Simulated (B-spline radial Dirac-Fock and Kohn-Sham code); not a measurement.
Calculated with an atomic code on a B-spline grid, using Dirac-Fock densities.

**Question.** This computed X-ray form factor belongs to an atom or ion in its tabulated ground configuration. Which?

```
sin θ/λ (Å⁻¹)      f₀
         0.05  73.855
         0.35  67.490
          0.4  65.721
         0.45  63.829
          0.6  57.728
          0.7  53.592
          1.1  39.480
            2  22.411
            3  14.448
```

**Answer.** Sg³²⁺, with 74 electrons in [Xe] 4f14 5d6. f₀ tends to the number of electrons as s goes to zero, which the first rows give only roughly, and the rate of fall reflects the nuclear charge, 106.
